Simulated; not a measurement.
Results of a calculation; reference values are marked as such.
Dispersion coefficients C6 (hartree bohr^6) between ground-configuration atoms and ions, from the Casimir-Polder integral (3/pi) of alpha_A(iw) alpha_B(iw). Code: a radial shooting solver on a logarithmic mesh with Libxc functionals. Model: scalar-relativistic Kohn-Sham, LB94 model potential, spin-polarised, spherical densities, finite nucleus; open shells are filled with parallel spins first (spin-orbit coupling, left out, can overturn this in heavy ions); Fermi nuclear charge, rms radius of each element as measured or else 0.836 A^(1/3) + 0.57 fm. Response by self-consistent Sternheimer equations with the Hartree and adiabatic LDA kernel, the relativistic mass of each level held fixed and spin-orbit coupling left out. For heavy and open-shell atoms this level of theory can miss by tens of per cent.

| C6 | Sr3+ | Sm+ | Co3+ | V3+ | Fr | In+ |
|---|---|---|---|---|---|---|
| Sr3+ | 18.77 |  |  |  |  |  |
| Sm+ | 76.45 | 508.8 |  |  |  |  |
| Co3+ | 8.717 | 32.58 | 4.281 |  |  |  |
| V3+ | 10.27 | 39.53 | 4.935 | 5.741 |  |  |
| Fr | 145.7 | 1126 | 60.65 | 74.24 | 2651 |  |
| In+ | 45.52 | 238.9 | 20.06 | 24.05 | 488.0 | 126.9 |

Static polarisabilities (bohr^3): Sr3+ ([Ar] 3d10 4s2 4p5) 4.516, Sm+ ([Xe] 4f6 6s1) 61.41, Co3+ ([Ar] 3d6) 1.764, V3+ ([Ar] 3d2) 2.213, Fr ([Rn] 7s1) 190.0, In+ ([Kr] 4d10 5s2) 19.48. The combination rule 2 Ca Cb / ((alpha_b/alpha_a) Ca + (alpha_a/alpha_b) Cb) gives 46.73 for Fr-Co3+, against 60.65 from the integral.

Timing: 6 timed runs behind this took 1.1 to 6.6 s of wall time each (median 2.5 s), on one thread (processor not recorded).
